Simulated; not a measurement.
Results of a calculation; reference values are marked as such.
Ionisation ladder of rubidium, from Rb8+ to Rb20+. Each ion is in the ground configuration listed by NIST, and IE = E(next ion) - E(this ion). Code: a radial shooting solver on a logarithmic mesh with Libxc functionals. Model: scalar-relativistic Kohn-Sham, PBE, spin-polarised, spherical densities, finite nucleus; open shells are filled with parallel spins first (spin-orbit coupling, left out, can overturn this in heavy ions); Fermi nuclear charge, rms radius 4.2036 fm.

species  configuration  E (hartree)  IE, Delta-SCF (eV)  <r> HOMO (bohr)  IE, NIST (eV)       kind  error (eV)
Rb8+     [Ar] 3d10 4s1  -2962.53722              152.27             1.25         150.63       exp.        +1.6
Rb9+         [Ar] 3d10  -2956.94127              277.01            0.511          277.1       exp.        -0.1
Rb10+         [Ar] 3d9  -2946.76130              316.62            0.498            313     theory        +3.5
Rb11+         [Ar] 3d8  -2935.12571              357.80            0.486            356     theory        +1.8
Rb12+         [Ar] 3d7  -2921.97670              400.46            0.474            400     theory        +0.5
Rb13+         [Ar] 3d6  -2907.26022              444.46            0.464            443     theory        +1.5
Rb14+         [Ar] 3d5  -2890.92652              503.62            0.449            502     theory        +1.6
Rb15+         [Ar] 3d4  -2872.41886              552.15            0.440            550     theory        +2.2
Rb16+         [Ar] 3d3  -2852.12771              602.07            0.431            601     theory        +1.1
Rb17+         [Ar] 3d2  -2830.00216              653.28            0.422            654     theory        -0.7
Rb18+         [Ar] 3d1  -2805.99451              705.68            0.415            706     theory        -0.3
Rb19+             [Ar]  -2780.06119              862.27            0.448            857  semi-emp.        +5.3
Rb20+     [Ne] 3s2 3p5  -2748.37319              910.85            0.443            905  semi-emp.        +5.5

Reference values: NIST Atomic Spectra Database (exp. = measured, semi-emp. = semi-empirical, theory = theoretical value adopted there). Errors are taken from the NIST values before rounding. The ionisation energy per charge of the ion left behind rises most, in proportion, at Rb9+ ([Ar] 3d10), from 16.919 to 27.701 eV. Against the entries that are not theoretical the mean signed error is +0.6 % and the largest +1.1 %. Open shells are spherical and high-spin; term and fine-structure splittings are not resolved.

Time and hardware: 14 timed runs behind this took 0.11 to 3.7 s of wall time each (median 0.14 s), on one thread (processor not recorded).
